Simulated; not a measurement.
A set of 12 reactions (substitution), with CCSD(T)/CBS values in kJ/mol:

```json
{"reaction": "`CNC(C)=N` + `[NH2][Ge][SH]` → `C[S][Ge][NH2]` + `CC(=N)N`", "ΔE": "-3.9"}
{"reaction": "`CC(=N)C(C)=O` + `N=C(O)Cl` → `C/N=C(/O)Cl` + `CC(=N)C=O`", "ΔE": "62.2"}
{"reaction": "`C=CC(F)F` + `BN[SiH2][SiH3]` → `BN(C=C)[SiH2][SiH3]` + `FCF`", "ΔE": "23.8"}
{"reaction": "`C=CCCCCC` + `O[SiH3]` → `C=CCO[SiH3]` + `CCCC`", "ΔE": "48.4"}
{"reaction": "`C[C@H](F)[Si@H](F)Cl` + `OCF` → `CC(F)OCF` + `F[SiH2]Cl`", "ΔE": "11.6"}
{"reaction": "`C#CCOC(=O)C=C` + `CCCCO` → `C=CC(=O)OCCCC` + `C#CCO`", "ΔE": "-8.0"}
{"reaction": "`C[Se][Ti]([OH])([F])[F]` + HBr → `CBr` + `[OH][Ti]([F])([F])[SeH]`", "ΔE": "12.5"}
{"reaction": "`C[S][Na]` + `[OH][SbH][SiH3]` → `C[O][SbH][SiH3]` + `[Na][SH]`", "ΔE": "14.8"}
{"reaction": "`FC1([SiH3])O[SiH2]1` + HCl → `FC1(Cl)O[SiH2]1` + SiH₄", "ΔE": "42.0"}
{"reaction": "`CC[Si]Cl` + `[OH][In]([F])[F]` → `C[O][In]([F])[F]` + `C[Si]Cl`", "ΔE": "52.8"}
{"reaction": "`CC(C)CCS` + `OC1(F)C=C1` → `COC1(F)C=C1` + `CCCCS`", "ΔE": "48.8"}
{"reaction": "`CC(C)O[SiH3]` + `[OH][SnH2][SH]` → `C[O][SnH2][SH]` + `CCO[SiH3]`", "ΔE": "79.0"}
```

Program: an electronic-structure code. Geometries: PBE0-D4/def2-TZVP. ΔE: electronic, gas phase. CBS: MP2 limit from def2 TZ/QZ plus the TZ coupled-cluster correction, frozen cores. This one scheme is used for every species. DFT in def2-TZVPP. B3LYP here is the variant with VWN-RPA as its local correlation; programs differ in this. def2 core potentials past Kr. For Br, Ge, In, Na, Sb, Se, Sn, Ti outer-core shells are correlated without core-valence functions, which leaves a few kJ/mol of doubt a bond. Scalar relativity is left out up to krypton. One conformer a species, not always the lowest.

Give the mean, mean absolute and largest difference (level minus CCSD(T)/CBS, kJ/mol) for: r2SCAN-D4, PBE0-D4, B3LYP-D4, r2SCAN, PBE0, B3LYP, HF/def2-TZVPP, MP2/def2-TZVPP, SCS-MP2/def2-TZVPP, CCSD/def2-TZVPP, CCSD(T)/def2-TZVPP, HF/CBS(def2), MP2/CBS(def2), CCSD/CBS(def2). (Best estimate.)

The program gave:
```
             level  mean  mean absolute  largest
         r2SCAN-D4  -2.4            2.8     -7.2
           PBE0-D4  -1.7            2.2     -6.4
          B3LYP-D4  -4.1            4.6    -10.8
            r2SCAN  -2.8            3.6     -9.0
              PBE0  -2.8            3.8    -10.1
             B3LYP  -6.0            8.2    -20.5
     HF/def2-TZVPP  -8.3           13.1    -24.5
    MP2/def2-TZVPP   0.7            3.0      6.2
SCS-MP2/def2-TZVPP  -2.1            2.4     -5.2
   CCSD/def2-TZVPP  -1.7            2.9     -5.2
CCSD(T)/def2-TZVPP  -1.5            1.9     -4.6
      HF/CBS(def2)  -8.4           13.4    -25.0
     MP2/CBS(def2)   2.2            3.9      7.9
    CCSD/CBS(def2)  -0.3            1.5      3.6
```

The largest T1 diagnostic in the set is 0.023, for `[OH][Ti]([F])([F])[SeH]` (customary mark 0.02).

CCSD(T)/CBS is a level of theory with its own doubt, and the functionals carry their triple-zeta basis error, so these figures describe this set and don't rank the functionals.

Wall times of runs on species here (2 to 21 atoms): PBE0-D4/def2-TZVPP single point (48 runs), 0.2 to 12 s each on 2 to 5 threads, plus one NVIDIA H100 GPU for 6 of the runs; B3LYP-D4/def2-TZVPP single point (48 runs), 0.25 to 13 s each on 2 to 5 threads, plus one NVIDIA H100 GPU for 6 of the runs; r2SCAN-D4/def2-TZVPP single point (48 runs), 0.6 to 14 s each on 2 to 5 threads, plus one NVIDIA H100 GPU for 6 of the runs; PBE0-D4/def2-TZVP relaxation (48 runs), 0.65 s to 1.8 min each on 2 to 5 threads, plus one NVIDIA H100 GPU for 9 of the runs; CCSD(T)/def2-TZVPP single point (48 runs), 0.25 s to 18 min each on 2 to 5 threads, plus one NVIDIA H100 GPU for 10 of the runs; PBE0-D4/def2-TZVP vibrational analysis (36 runs), 1.5 s to 4.7 min each on 2 to 4 threads, plus one NVIDIA H100 GPU for one of the runs. They ran on various AMD EPYC, Arm Neoverse and Intel Xeon processors (where recorded). Some hosts and some GPUs were shared, and the program was a development build.
